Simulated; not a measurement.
Results at the PBE0-D4/def2-TZVP geometry: HOMO energy (PBE/def2-TZVPP) -6.65 eV; LUMO energy (ωB97M-V/def2-TZVPP) 1.15 eV; size of the dipole moment (ωB97M-V/def2-TZVPP) 1.79 D.

Each molecule was computed in one conformer, which needn't be the lowest.

Question: Which molecule gave them?
A. `C[O][Al]([OH])[CH2]Cl`
B. `C#[C][AlH][F]`
C. `C[O][Al]([Cl])[O]C`
D. `C[CH2][Al]([SH])[O]C`

Answer: C. The others give `C#[C][AlH][F]`: -7.31, 0.15, 1.77; `C[CH2][Al]([SH])[O]C`: -6.24, 1.45, 1.09; `C[O][Al]([OH])[CH2]Cl`: -6.31, 1.20, 1.56.

Wall-clock time of a run on species here: PBE0-D4/def2-TZVP vibrational analysis, 58 s. It ran on 2 threads (processor not recorded). Development build of the program.
